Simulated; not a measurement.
Harmonic frequencies (cm⁻¹) at PBE0-D4/def2-TZVP from the program: 56, 80, 89, 125, 144, 156, 195, 279, 339, 432, 457, 653, 710, 767, 784, 786, 860, 883, 888, 897, 1149, 1183, 1213, 1275, 1443, 1448, 1482, 1494, 1496, 2128, 2134, 2135, 2164, 3011, 3052, 3070, 3120, 3138, 3143.

Each molecule was computed in one conformer, which needn't be the lowest.

**Question.** Which molecule is it?
A. `C=C[Si](N)(O)F`
B. `C[O][GeH]([CH3])[SiH3]`
C. `O[Si]([SiH3])([SiH3])Cl`
D. `CO[SiH](C)[GeH3]`

**Answer.** D.

Wall-clock times of runs on species here: PBE0-D4/def2-TZVP vibrational analysis (4 runs), 3 to 4.6 min each. They ran on 2 to 8 threads of Arm Neoverse V2 (where recorded), plus one NVIDIA H100 GPU for 2 of the runs. Some shared hosts and GPUs; development build.
